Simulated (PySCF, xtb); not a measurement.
C3H7ClSi, SMILES C[SiH2]/C=C/Cl.

xtb with GFN2-xTB at its own geometry gives an orbital gap of 4.28 eV and a dipole moment of 1.97 D.

Coordinates come from a PBE0-D3(BJ)/def2-SVP optimisation. The structure was generated by enumeration; whether it is a known compound was not checked. One conformer was computed; it need not be the lowest.

Question: What does r2SCAN/def2-TZVP run with PySCF give? (Estimate from the structure and the level; the computed values follow.)

Answer: gap 5.13 eV (levels -6.60 and -1.48 eV), dipole 1.44 D.
